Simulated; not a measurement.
Z-matrix (Å, degrees):
```
C
Ge 1 1.941
H 1 1.091 2 110.7
H 1 1.090 2 109.2 3 120.2
H 1 1.090 2 110.0 3 -120.5
N 2 1.849 1 107.1 3 -175.5
H 2 1.560 1 110.1 3 62.3
H 2 1.537 1 112.5 3 -58.2
C 6 1.254 2 125.7 1 -125.7
O 9 1.349 6 129.9 2 -0.7
H 9 1.093 6 121.4 2 179.2
H 10 0.968 9 109.0 6 0.5
```

The species carries charge 0 and has multiplicity 1.

List the ωB97M-V/def2-TZVPP orbital energies in eV. (Best estimate.)

The program gave: Occupied: -10866.60, -1362.41, -1210.14, -1210.13, -1210.12, -527.22, -394.00, -284.22, -281.33, -174.23, -123.50, -123.47, -123.44, -36.34, -36.30, -36.26, -36.21, -36.21, -32.97, -27.31, -22.50, -20.84, -18.18, -16.24, -15.53, -14.62, -14.10, -14.03, -12.99, -11.92, -11.59, -10.26, -9.64. Lowest empty: 2.17, 2.34, 2.80, 3.20, 3.88, 4.02, 4.38, 4.60.

Wall time of a run on this molecule (12 atoms): wB97M-V/def2-TZVPP single point, 15 s. It ran on 4 threads of Arm Neoverse V1. The host was shared, and the program was a development build.
